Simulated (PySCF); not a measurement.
C3H9BFN. Atoms are numbered in the order given.

```xyz
15

C     -2.3763     0.7010     0.1924
C     -1.4126    -0.0519    -0.7228
N     -0.3256    -0.6907    -0.0031
B      0.9987    -0.2484     0.1483
C      1.6299     1.0458    -0.4972
F      1.7985    -1.0194     0.9271
H     -2.8237     0.0229     0.9377
H     -3.1956     1.1593    -0.3846
H     -1.8461     1.4976     0.7383
H     -1.9653    -0.8112    -1.3037
H     -0.9823     0.6411    -1.4611
H     -0.5918    -1.5257     0.5102
H      2.0410     1.6879     0.3000
H      2.4825     0.7624    -1.1372
H      0.9340     1.6489    -1.0976
```
Charge 0, spin multiplicity 1.

The structure is a stationary point at ωB97X-D3(BJ)/def2-SVP. This is a generated structure with no PubChem entry under its InChIKey; it may be hypothetical. The values are those of a single conformer.

The numbers are results of PySCF with PBE/def2-TZVP, not measurements.

ESP charges are fitted to the potential on shells at 1.4 to 2.0 van der Waals radii. Atomic charges (e):

| atom | IAO | Mulliken | Löwdin | ESP fit | meta-Löwdin |
|---|---|---|---|---|---|
| C1 | -0.44 | -0.33 | -0.32 | -0.50 | -0.35 |
| C2 | -0.14 | -0.11 | -0.31 | 0.48 | -0.10 |
| N3 | -0.40 | -0.24 | 0.19 | -0.89 | -0.31 |
| B4 | 0.46 | 0.24 | -0.87 | 0.76 | 0.36 |
| C5 | -0.61 | -0.45 | -0.27 | -0.76 | -0.49 |
| F6 | -0.34 | -0.25 | 0.30 | -0.34 | -0.31 |
| H7 | 0.14 | 0.11 | 0.12 | 0.13 | 0.11 |
| H8 | 0.14 | 0.11 | 0.12 | 0.10 | 0.12 |
| H9 | 0.15 | 0.12 | 0.13 | 0.14 | 0.12 |
| H10 | 0.14 | 0.11 | 0.13 | -0.02 | 0.11 |
| H11 | 0.14 | 0.11 | 0.14 | -0.03 | 0.12 |
| H12 | 0.27 | 0.20 | 0.20 | 0.39 | 0.23 |
| H13 | 0.17 | 0.14 | 0.15 | 0.18 | 0.14 |
| H14 | 0.17 | 0.14 | 0.15 | 0.18 | 0.14 |
| H15 | 0.15 | 0.11 | 0.14 | 0.19 | 0.12 |

Computed Mayer and Wiberg (Löwdin basis) orders of the bonds:
| bond | Mayer | Wiberg |
|---|---|---|
| C1–C2 | 1.00 | 1.31 |
| C2–N3 | 0.96 | 1.27 |
| N3–B4 | 1.38 | 1.71 |
| B4–C5 | 1.04 | 1.31 |
| B4–F6 | 1.18 | 1.99 |
| C1–H7 | 0.97 | 0.91 |
| C1–H8 | 0.96 | 0.90 |
| C1–H9 | 0.97 | 0.90 |
| C2–H10 | 0.95 | 0.86 |
| C2–H11 | 0.96 | 0.85 |
| N3–H12 | 0.91 | 0.82 |
| C5–H13 | 0.94 | 0.85 |
| C5–H14 | 0.94 | 0.85 |
| C5–H15 | 0.95 | 0.87 |
